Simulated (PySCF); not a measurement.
# Telling isomers of C6H12OSi apart by NMR

Level of theory: geometry from GFN2-xTB, shieldings: GIAO PBE0/pcSseg-1, in PySCF 2.14.0 with density-fitted response routines (gas phase, equivalent nuclei averaged, one computed conformer, non-relativistic Hamiltonian).

References, each an isolated molecule treated in the same way: TMS for ¹H, ¹³C. Where no couplings were computed, multiplicities follow the n + 1 count of equivalent neighbours, and m marks all less simple cases (inequivalent or close neighbours, rings, F or P nearby). Shifts are as computed. Against solution values, carbons near 30 ppm lie about +3 ppm off and those near 130 ppm about +5 ppm. Of 1211 compounds with measured shifts, 218 miss one by over three times the rms of a fit or turn the order of signals round; such compounds aren't used in these exercises.

(1) Tabulate the signals of `CC(=O)[C@@H]1C[C@]1(C)[SiH3]`, `C=C(C)[C@@H]1[SiH2][C@H]1OC`, `O=C[C@@H]1CCC[SiH2]C1` and their relative energies.

(2) What is the quickest way to tell CC(=O)[C@@H]1C[C@]1(C)[SiH3] from O=C[C@@H]1CCC[SiH2]C1?

(3) What is the quickest way to tell CC(=O)[C@@H]1C[C@]1(C)[SiH3] from C=C(C)[C@@H]1[SiH2][C@H]1OC?

(4) What is the quickest way to tell C=C(C)[C@@H]1[SiH2][C@H]1OC from O=C[C@@H]1CCC[SiH2]C1?

Answers

(1) 
| SMILES | carbon types | δC | δH | E rel. (kcal/mol) |
| --- | --- | --- | --- | --- |
| CC(=O)[C@@H]1C[C@]1(C)[SiH3] | 2×C 1×CH 1×CH2 2×CH3 | 217.4, 36.2, 32.7, 32.7, 25.4, 16.7 | 4.14 (s, 3H), 2.35 (s, 3H), 1.57 (m, 1H), 1.25 (s, 3H), 1.17 (m, 1H), 0.80 (m, 1H) | 19.0 |
| C=C(C)[C@@H]1[SiH2][C@H]1OC | 1×C 2×CH 1×CH2 2×CH3 | 157.7, 106.7, 71.6, 60.6, 28.7, 25.3 | 4.72 (br s, 1H), 4.06 (br s, 1H), 3.90 (m, 1H), 3.42 (s, 3H), 3.25 (m, 1H), 2.68 (m, 1H), 2.12 (s, 3H), 1.24 (m, 1H) | 58.1 |
| O=C[C@@H]1CCC[SiH2]C1 | 2×CH 4×CH2 | 206.9, 52.2, 31.6, 26.8, 10.7, 10.1 | 9.55 (d, 1H), 4.26 (m, 1H), 4.23 (m, 1H), 2.30 (m, 1H), 1.90 (m, 1H), 1.69 (m, 1H), 1.49 (m, 1H), 1.06 (m, 1H), 1.01 (m, 1H), 0.76 (m, 1H), 0.66 (m, 1H), 0.65 (m, 1H) | 0.0 |

Energies are electronic energies at PBE0/pcSseg-1 on these geometries, without zero-point or thermal terms, each for the one conformer computed, which needn't be the lowest.

(2) Both give the same number of carbon signals, but DEPT or the intensities differ. The first has a ketone carbonyl carbon (C) at 217.4 ppm, the second an aldehyde carbonyl carbon (CH) at 206.9 ppm. In the proton spectra the most deshielded non-exchanging signals are 4.14 (s, 3H) and 9.55 (d, 1H).

(3) Both give the same number of carbon signals, but DEPT or the intensities differ. The first has a three-membered-ring carbon (CH2) at 32.7 ppm, the second a terminal =CH2 carbon at 106.7 ppm. Their most deshielded carbons lie at 217.4 and 157.7 ppm. In the proton spectra the most deshielded non-exchanging signals are 4.14 (s, 3H) and 4.72 (br s, 1H).

(4) Both give the same number of carbon signals, but DEPT or the intensities differ. The first has a fully substituted alkene carbon (C) at 157.7 ppm, the second an aldehyde carbonyl carbon (CH) at 206.9 ppm. In the proton spectra the most deshielded non-exchanging signals are 4.72 (br s, 1H) and 9.55 (d, 1H).

Timing: 3 timed runs behind this (PBE0/pcSseg-1 NMR shielding; inputs of 20 atoms) needed 65 s to 2.2 min of wall time each, on one thread of Arm Neoverse N1 or Intel Xeon at 2.5 GHz. The hosts were shared with other jobs.
